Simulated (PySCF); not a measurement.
An equivalent PySCF input for At⁺ (astatine, charge +1), [Xe] 4f14 5d10 6s2 6p4, high-spin 3P determinant, with scalar relativity through the core potential:

```python
from pyscf import gto, scf, dft, mp, cc
import basis_set_exchange as bse
txt = bse.get_basis("aug-cc-pVTZ-PP", elements=["At"], fmt="nwchem", header=False, augment_diffuse=1)
cut = txt.index("\nECP")
mol = gto.M(atom="At 0 0 0", charge=1, spin=2, symmetry="D2h",
            basis=gto.basis.parse(txt[:cut]),
            ecp={"At": gto.basis.parse_ecp(txt[cut:])})
mf = dft.UKS(mol, xc="R2SCAN")
mf.irrep_nelec = {'Ag': (4, 4), 'B1g': (1, 1), 'B2g': (1, 1), 'B3g': (1, 1), 'B1u': (2, 1), 'B2u': (2, 2), 'B3u': (2, 1)}
mf.kernel()
```

It reaches the same state as the run whose output follows, with an energy that differs only through the grid. The run itself started from symmetry-adapted Hartree-Fock orbitals and held the occupation by maximum overlap, on a logarithmic radial grid, so the iterations belong to that start.

```
SCF conv_tol = 1e-09
number electrons alpha = 13  beta = 11
XC functionals = R2SCAN
    J. W. Furness, A. D. Kaplan, J. Ning, J. P. Perdew, and J. Sun.,  J. Phys. Chem. Lett. 11, 8208-8215 (2020)
    J. W. Furness, A. D. Kaplan, J. Ning, J. P. Perdew, and J. Sun.,  J. Phys. Chem. Lett. 11, 9248-9248 (2020)
    J. W. Furness, A. D. Kaplan, J. Ning, J. P. Perdew, and J. Sun.,  J. Phys. Chem. Lett. 11, 8208-8215 (2020)
    J. W. Furness, A. D. Kaplan, J. Ning, J. P. Perdew, and J. Sun.,  J. Phys. Chem. Lett. 11, 9248-9248 (2020)
cycle= 1 E= -262.221552823971  delta_E= -0.00803  |g|= 0.0155  |ddm|= 0.426
cycle= 2 E= -262.221680032606  delta_E= -0.000127  |g|= 0.00886  |ddm|= 0.0481
cycle= 3 E= -262.221703676055  delta_E= -2.36e-05  |g|= 0.00132  |ddm|= 0.0178
cycle= 4 E= -262.221704644261  delta_E= -9.68e-07  |g|= 0.00016  |ddm|= 0.00282
cycle= 5 E= -262.22170467535  delta_E= -3.11e-08  |g|= 1.61e-05  |ddm|= 0.000608
cycle= 6 E= -262.221704675606  delta_E= -2.56e-10  |g|= 2.67e-06  |ddm|= 7.14e-05
converged SCF energy = -262.221704675606  <S^2> = 2.0051064  2S+1 = 3.0034024
```

Energies and moments cover only the electrons outside the core potential. Spin-orbit coupling is strong in this species (close to jj coupling), so the high-spin LS determinant is a model state, not a physical level.
